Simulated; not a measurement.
Reactions of BrFSi (`F[Si]Br`).

Computed with an electronic-structure code on PBE0-D4/def2-TZVP structures; ΔE is electronic, products minus reactants. CBS: MP2 limit from def2 TZ/QZ plus the TZ coupled-cluster correction, frozen cores. This one scheme is used for every species. DFT in def2-TZVPP. For Br, Mg outer-core shells are correlated without core-valence functions, which leaves a few kJ/mol of doubt a bond. Scalar relativity is left out up to krypton. Each species was taken in one conformer, which may not be the lowest.

| reaction | HF/CBS(def2) (eV) | r2SCAN-D4 (eV) | ωB97X-V (eV) |
| --- | --- | --- | --- |
| `F[Si]Br` + H₂ → `[SiH]Br` + H–F | 1.63 | 1.82 | 1.74 |
| `F[Si]Br` + `C[N](C)[Mg][NH2]` → `CN(C)[Si]F` + `[NH2][Mg][Br]` | -1.91 | -1.71 | -1.73 |
| `F[Si]Br` + H₂S → `S[Si]Br` + H–F | 0.91 | 0.63 | 0.74 |
| `F[Si]Br` + `C[Si](F)(Cl)Br` → `C[Si]F` + `F[Si](Cl)(Br)Br` | 0.83 | 0.86 | 0.81 |
| `F[Si]Br` + `CC(O)O[SiH3]` → `[SiH3]O[Si]Br` + `CC(O)F` | -0.11 | -0.06 | -0.05 |
| `F[Si]Br` + HCl → `F[Si]Cl` + HBr | -0.05 | -0.03 | -0.06 |
| `F[Si]Br` + HCl → `Cl[Si]Br` + H–F | 0.58 | 0.42 | 0.49 |
| `F[Si]Br` + NH₃ → `N[Si]Br` + H–F | 0.67 | 0.58 | 0.59 |
| `F[Si]Br` + `O[SiH3]` → `F[Si]O[SiH3]` + HBr | -0.45 | -0.29 | -0.37 |
| `F[Si]Br` + CH₃OH → `CO[Si]F` + HBr | -0.30 | -0.23 | -0.30 |

**Question.** Give the CCSD(T)/CBS values in the same order. (Best estimate.)

**Answer.** The program gave: 1.69, -1.65, 0.61, 0.79, -0.03, -0.02, 0.40, 0.54, -0.34, -0.25 eV.

Largest T1 diagnostic: 0.014, for `CO[Si]F`.

Wall times of runs on species here (2 to 13 atoms): PBE0-D4/def2-TZVPP single point (25 runs), 0.05 to 10 s each; wB97X-V/def2-TZVPP single point (25 runs), 0.15 to 18 s each; PBE0-D4/def2-TZVP relaxation (25 runs), 0.15 to 84 s each; PBE0-D4/def2-TZVP vibrational analysis (24 runs), 0.15 s to 3.9 min each. They ran on 2 to 4 threads of various AMD EPYC, Arm Neoverse and Intel Xeon processors (where recorded). Some hosts were shared, so the times are rough. The program was a development build.
